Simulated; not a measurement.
Basis-set series for CH6AlBO (`BO[CH2][AlH2]`). Total charge 0; spin multiplicity 1. Geometry: relaxed with PBE0-D4/def2-TZVP. It is one conformer, not always the lowest.

Z-matrix (Å, degrees):
```
C
O 1 1.429
Al 1 1.979 2 112.7
H 1 1.100 2 110.1 3 -124.1
H 1 1.097 2 107.5 3 121.3
B 2 1.337 1 122.8 3 113.5
H 3 1.588 1 117.6 2 169.8
H 3 1.584 1 120.4 2 -11.2
H 6 1.205 2 120.2 1 0.8
H 6 1.197 2 117.0 1 -179.1
```

```tsv
functional	basis	functions	energy (Eh)	HOMO (eV)	LUMO (eV)
PBE0-D4	def2-SVP	90	-383.74273	-7.75	-1.64
PBE0-D4	def2-QZVPP	421	-384.00474	-7.74	-1.66
ωB97M-V	def2-SVP	90	-383.93499	-9.98	0.04
ωB97M-V	def2-QZVPP	421	-384.20343	-10.00	-0.21
```

Question: Give the rows for def2-TZVPP. (An estimate is asked.)

Answer: the program gave:
```
functional       basis  functions  energy (Eh)  HOMO (eV)  LUMO (eV)
   PBE0-D4  def2-TZVPP        219   -383.98866      -7.74      -1.64
   ωB97M-V  def2-TZVPP        219   -384.18799      -9.99      -0.06
```

Wall-clock times of runs on this molecule (10 atoms): PBE0-D4/def2-SVP single point, 1.4 s; PBE0-D4/def2-TZVP vibrational analysis, 2.4 min. They ran on 2 threads of Intel Xeon Platinum 8259CL. The hosts were shared, and the program was a development build.
